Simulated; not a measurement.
`BC[SiH](C)F` → `BC(F)C[SiH3]`  (isomerisation)

Program: an electronic-structure code. Geometries: PBE0-D4/def2-TZVP. ΔE: electronic, gas phase. CCSD(T)/CBS is the MP2 limit (def2-TZVPP, def2-QZVPP) plus CCSD(T) − MP2 in def2-TZVPP, frozen cores. Functionals use def2-TZVPP. B3LYP here is the variant with VWN-RPA as its local correlation; programs differ in this. One conformer a species, not always the lowest.

`BC[SiH](C)F`:

Cartesian coordinates in Å:
```
B -1.202 1.147 1.011
C -1.169 0.549 -0.400
Si 0.573 0.003 -0.842
C 1.239 -1.276 0.320
F 0.497 -0.632 -2.315
H -0.975 2.309 1.192
H -1.394 0.449 1.967
H -1.760 -0.367 -0.511
H -1.419 1.262 -1.193
H 1.479 1.176 -0.934
H 0.560 -2.129 0.398
H 1.359 -0.850 1.321
H 2.213 -1.641 -0.013
```

`BC(F)C[SiH3]`:

Cartesian coordinates in Å:
```
B -1.134 0.139 -1.766
C -0.486 -0.724 -0.666
F 0.721 -1.331 -1.019
C -0.215 0.435 0.316
Si 1.227 0.044 1.476
H -0.458 0.562 -2.655
H -2.269 0.486 -1.631
H -1.095 -1.484 -0.172
H 0.036 1.372 -0.206
H -1.107 0.630 0.915
H 1.017 -1.290 2.094
H 1.236 1.078 2.547
H 2.527 0.083 0.767
```

Task: Is it downhill or uphill in electronic energy at CCSD(T)/CBS, and by how much? (An estimate is asked.)

Result: the program gave: Uphill: ΔE = +72.4 kcal/mol.

Task: What do these levels give: PBE0-D4, B3LYP-D4, ωB97M-V, B2PLYP, PBE0, B3LYP, HF/def2-TZVPP, MP2/def2-TZVPP, CCSD/def2-TZVPP, CCSD(T)/def2-TZVPP, MP2/def2-QZVPP, HF/CBS(def2)? (An estimate is asked.)

Result: Computed: PBE0-D4 69.7, B3LYP-D4 70.2, ωB97M-V 71.0, B2PLYP 71.6, PBE0 69.7, B3LYP 70.2, HF/def2-TZVPP 72.1, MP2/def2-TZVPP 74.0, CCSD/def2-TZVPP 71.4, CCSD(T)/def2-TZVPP 70.9, MP2/def2-QZVPP 75.0, HF/CBS(def2) 72.8 kcal/mol.

Largest T1 diagnostic among the species: 0.012.

From PBE to PBE0 (25 % exact exchange), in def2-TZVPP and without D4, ΔE moves by +2.0 kcal/mol.

Wall-clock times of runs on species here (13 atoms): PBE0-D4/def2-TZVPP single point (2 runs), 4.2 to 6.5 s each; B3LYP-D4/def2-TZVPP single point (2 runs), 7 to 10 s each; B97M-V/def2-TZVPP single point, 19 s; MP2/def2-QZVPP single point (2 runs), 41 to 49 s each; CCSD(T)/def2-TZVPP single point (2 runs), 4.1 to 6.1 min each; PBE0-D4/def2-TZVP vibrational analysis, 5.4 min. They ran on 4 threads of Arm Neoverse V1 (where recorded). Some hosts were shared, so the times are rough. The program was a development build.
